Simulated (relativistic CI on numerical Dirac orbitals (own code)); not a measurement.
# Lv IV: what numerical and physical settings do to a radial Dirac CI calculation

Reference input:

```
atom Lv  Z=116  charge=3  electrons=113
nucleus A=293  rms_radius_fm=6.1226
hamiltonian dirac-coulomb  breit=on  qed=on  c_scale=1
orbitals kli  potential=per-configuration
slater_scale 1
correlation none
mixing on
grid step=0.0125 r_max=98.4
scf mixing=0.4 start=green max_iterations=150 tolerance=2e-08 node_fill=0.05
configurations
  [Rn] 5f14 6d10 7s2 7p
  [Rn] 5f14 6d10 7s2 7d
  [Rn] 5f14 6d10 7s 7p2
  [Rn] 5f14 6d10 7s2 8s
  [Rn] 5f14 6d10 7s2 7f
end
```

Computed lowest total energy -52048.05040 Ha, first excitation 78487.2 cm⁻¹, 67 SCF steps. Runs with settings changed; * marks those that are bad on purpose:

```tsv
Changed	Outcome	Lowest level	ΔE (Ha)	First excitation (cm⁻¹)	SCF steps	Message
QED terms off	converged	7s2.7p 2P°_1/2	-64.6	78560.1	67	
Breit term off	converged	7s2.7p 2P°_1/2	-92.1	79598.0	67	
QED terms off, Slater scale 0.5	converged	7s2.7p 2P°_1/2	-64.6	78560.1	67	
charge 4 *	refused				0	configuration [Rn] 5f14 6d10 7s2 7p has 113 electrons, the ion has 112
SCF tolerance 0.3 *	converged	7s2.7p 2P°_1/2	0.193	74874.0	20
```

With so few configurations and no correlation, terms lie too far apart (by 10 to 50 % near neutrality), their order can be wrong, and levels of other configurations are missing.
